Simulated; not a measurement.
Species: the berkelium ion Bk+. Configuration: [Xe] 4f14 5d10 5f9 6s1.5 6p6 7s1.5 (fractional occupations, a model configuration).

All-electron calculation, Dirac Kohn-Sham, LDA (Slater exchange, Perdew-Wang correlation), spin-unpolarised, spherical densities, finite nucleus; open shells fill j = l - 1/2 first; Fermi nuclear charge, rms radius 5.82 fm (estimated from 0.836 A^(1/3) + 0.57 fm). Program: a radial shooting solver on a logarithmic mesh with Libxc functionals.

Energy parts (hartree):
| part | energy |
|---|---|
| total | -32182.2704 |
| kinetic | 40561.9272 |
| electron-nucleus | -84123.5850 |
| Hartree | 11891.9799 |
| exchange-correlation | -512.5926 |

Orbitals (lengths in bohr, moments of r in powers of bohr; <r^-3> diverges for s and p1/2):
\begin{tabular}{lrrrrrr}
orbital & occ. & eigenvalue (hartree) & <r^4> & <r^2> & <1/r> & <r^-3> \\ \hline
1s1/2 & 2 & -4836.693 & 1.477e-07 & 0.0002252 & 134.9 & - \\
2s1/2 & 2 & -922.2857 & 0.00001946 & 0.003285 & 34.55 & - \\
2p1/2 & 2 & -892.4508 & 0.00001090 & 0.002231 & 34.59 & - \\
2p3/2 & 4 & -709.0368 & 0.00002261 & 0.003389 & 24.23 & 42880 \\
3s1/2 & 2 & -236.9215 & 0.0006910 & 0.02130 & 12.49 & - \\
3p1/2 & 2 & -222.9907 & 0.0005781 & 0.01899 & 12.42 & - \\
3p3/2 & 4 & -180.1508 & 0.0009819 & 0.02504 & 9.673 & 10880 \\
3d3/2 & 4 & -157.9405 & 0.0006123 & 0.01865 & 9.580 & 1949 \\
3d5/2 & 6 & -149.5144 & 0.0007101 & 0.02025 & 9.058 & 1451 \\
4s1/2 & 2 & -62.36461 & 0.01366 & 0.09767 & 5.365 & - \\
4p1/2 & 2 & -55.92618 & 0.01367 & 0.09659 & 5.263 & - \\
4p3/2 & 4 & -44.45163 & 0.02198 & 0.1230 & 4.315 & 2957 \\
4d3/2 & 4 & -34.17915 & 0.02232 & 0.1206 & 4.143 & 503.1 \\
4d5/2 & 6 & -32.10872 & 0.02534 & 0.1287 & 3.958 & 363.7 \\
4f5/2 & 6 & -18.56329 & 0.02464 & 0.1186 & 3.712 & 92.82 \\
4f7/2 & 8 & -17.99988 & 0.02618 & 0.1225 & 3.643 & 86.23 \\
5s1/2 & 2 & -14.39239 & 0.2297 & 0.4051 & 2.424 & - \\
5p1/2 & 2 & -11.77565 & 0.2683 & 0.4341 & 2.314 & - \\
5p3/2 & 4 & -8.87210 & 0.4379 & 0.5540 & 1.953 & 743.8 \\
5d3/2 & 4 & -5.02413 & 0.6991 & 0.6813 & 1.733 & 107.1 \\
5d5/2 & 6 & -4.59251 & 0.8087 & 0.7318 & 1.659 & 75.95 \\
5f5/2 & 6 & -0.48524 & 7.238 & 1.779 & 1.124 & 9.549 \\
5f7/2 & 3 & -0.43054 & 8.782 & 1.926 & 1.088 & 8.536 \\
6s1/2 & 1.5 & -2.31717 & 5.611 & 1.972 & 1.012 & - \\
6p1/2 & 2 & -1.54496 & 9.114 & 2.467 & 0.8968 & - \\
6p3/2 & 4 & -1.08728 & 17.91 & 3.430 & 0.7406 & 109.5 \\
6d3/2 & 0 & -0.30523 & 141.1 & 8.885 & 0.4647 & 6.551 \\
6d5/2 & 0 & -0.28004 & 177.8 & 9.990 & 0.4362 & 4.306 \\
7s1/2 & 1.5 & -0.37609 & 277.2 & 13.69 & 0.3587 & - \\
7p1/2 & 0 & -0.24165 & 633.0 & 20.54 & 0.2907 & - \\
7p3/2 & 0 & -0.19730 & 1084 & 27.05 & 0.2521 & 11.33 \\
\end{tabular}

The highest occupied level is 7s1/2 at -10.234 eV. The density falls to 0.001 e/bohr^3 at r = 4.64 bohr.

Run time: the run behind this took 0.21 s on one thread (processor not recorded).
